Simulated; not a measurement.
Fm8+, configuration [Rn] 5f6 (the NIST ground configuration).

All-electron calculation, scalar-relativistic Kohn-Sham, PBE, spin-polarised, spherical densities, point nucleus; open shells are filled with parallel spins first (spin-orbit coupling, left out, can overturn this in heavy ions). Program: a radial shooting solver on a logarithmic mesh with Libxc functionals.

Energy parts (Ry):
total: -69434.9727
kinetic: 85352.7697
electron-nucleus: -178291.4136
Hartree: 24594.8879
exchange-correlation: -1091.2167

Orbitals (lengths in bohr, moments of r in powers of bohr; r(max) is where P^2 peaks):
\begin{tabular}{lrrrrr}
orbital & occ. & eigenvalue (Ry) & r(max) & <r^4> & <r^2> \\ \hline
1s down & 1 & -10519.80 & 0.006887 & 1.227e-07 & 0.0002038 \\
1s up & 1 & -10519.80 & 0.006887 & 1.227e-07 & 0.0002038 \\
2s up & 1 & -2040.762 & 0.04214 & 0.00001610 & 0.003013 \\
2s down & 1 & -2040.759 & 0.04214 & 0.00001610 & 0.003013 \\
2p up & 3 & -1637.606 & 0.03708 & 0.00001625 & 0.002845 \\
2p down & 3 & -1637.603 & 0.03708 & 0.00001625 & 0.002845 \\
3s up & 1 & -536.1360 & 0.1201 & 0.0005671 & 0.01936 \\
3s down & 1 & -536.0533 & 0.1201 & 0.0005669 & 0.01936 \\
3p up & 3 & -426.4972 & 0.1253 & 0.0007310 & 0.02161 \\
3p down & 3 & -426.4085 & 0.1253 & 0.0007309 & 0.02161 \\
3d up & 5 & -344.3933 & 0.1029 & 0.0005720 & 0.01815 \\
3d down & 5 & -344.3230 & 0.1029 & 0.0005719 & 0.01815 \\
4s up & 1 & -150.3547 & 0.2665 & 0.01098 & 0.08776 \\
4s down & 1 & -150.3029 & 0.2665 & 0.01098 & 0.08778 \\
4p up & 3 & -114.7073 & 0.2894 & 0.01608 & 0.1053 \\
4p down & 3 & -114.6649 & 0.2894 & 0.01607 & 0.1053 \\
4d up & 5 & -83.42716 & 0.2918 & 0.01974 & 0.1138 \\
4d down & 5 & -83.37885 & 0.2919 & 0.01970 & 0.1138 \\
4f up & 7 & -51.83140 & 0.2494 & 0.01998 & 0.1075 \\
4f down & 7 & -51.75285 & 0.2495 & 0.01990 & 0.1074 \\
5s up & 1 & -42.25265 & 0.5420 & 0.1760 & 0.3560 \\
5s down & 1 & -42.00374 & 0.5411 & 0.1744 & 0.3543 \\
5p up & 3 & -30.77514 & 0.6071 & 0.2946 & 0.4572 \\
5p down & 3 & -30.46133 & 0.6058 & 0.2923 & 0.4552 \\
5d up & 5 & -19.91866 & 0.6736 & 0.5261 & 0.5990 \\
5d down & 5 & -19.56540 & 0.6717 & 0.5261 & 0.5979 \\
6s up & 1 & -13.17889 & 1.092 & 2.968 & 1.468 \\
6s down & 1 & -12.90791 & 1.097 & 3.071 & 1.492 \\
6p up & 3 & -9.89511 & 1.275 & 5.743 & 2.036 \\
6p down & 3 & -9.70510 & 1.284 & 5.992 & 2.079 \\
5f up & 6 & -9.68176 & 0.7853 & 1.540 & 0.9707 \\
5f down & 0 & -9.33608 & 0.7841 & 1.624 & 0.9904 \\
\end{tabular}

The highest occupied level is 5f up at -131.73 eV. Spin moment in Bohr magnetons: 6. Summed over all electrons, <r^2> = 34.39 bohr^2, which gives a Langevin (diamagnetic) susceptibility term of -27.2 x 10^-6 cm^3/mol. For comparison, the ionisation energy in NIST's Atomic Spectra Database is 136 eV (theoretical). In exact Kohn-Sham theory the highest level is minus the ionisation energy, but local and semilocal functionals leave it too shallow, through self-interaction and a potential that decays too fast; potentials with the right tail come closer. The density falls to 0.001 e/bohr^3 at r = 2.77 bohr.

Cost: the run behind this needed 0.35 s on one thread (processor not recorded).
